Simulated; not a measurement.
Ac0.4+, configuration [Rn] 6d1 7s(up 1, down 0.6) (fractional occupations, a model configuration). Method: scalar-relativistic Kohn-Sham, r2SCAN, spin-polarised, spherical densities, finite nucleus; open shells are filled with parallel spins first (spin-orbit coupling, left out, can overturn this in heavy ions); meta-GGA in the generalised Kohn-Sham scheme; Fermi nuclear charge, rms radius 5.6697 fm; computed with a radial shooting solver on a logarithmic mesh with Libxc functionals.

Radial electron density D(r) = 4 pi r^2 rho(r):

```
   r/bohr * D(r) (the largest magnitude, 168, reaches the edge; | marks zero)
 0.001485 |         *
 0.002045 |              *
 0.002817 |                    *
 0.003879 |                           *
 0.005342 |                                   *
 0.007415 |                                        *
  0.01021 |                                        *
  0.01406 |                                     *
  0.01937 |                                    *
  0.02667 |                                          *
  0.03673 |                                                     *
  0.05099 |                                                      *
  0.07021 |                                             *
  0.09669 |                                               *
   0.1332 |                                                    *
   0.1834 |                                    *
   0.2546 |                                  *
   0.3506 |                                   *
   0.4828 |                  *
   0.6648 |           *
   0.9156 |       *
    1.271 |   *
     1.75 | *
     2.41 |*
    3.319 *
    4.571 *
    6.346 *
    8.739 *
    12.03 *
```

D(r) has 4 maxima, at r = 0.00913, 0.0445, 0.124, 0.308 bohr, and minima at 0.0182, 0.0785, 0.220 bohr, inside which lie 1.85, 10.89, 30.13 electrons.

Time and hardware: the calculation behind this took 0.52 s on one thread (processor not recorded).
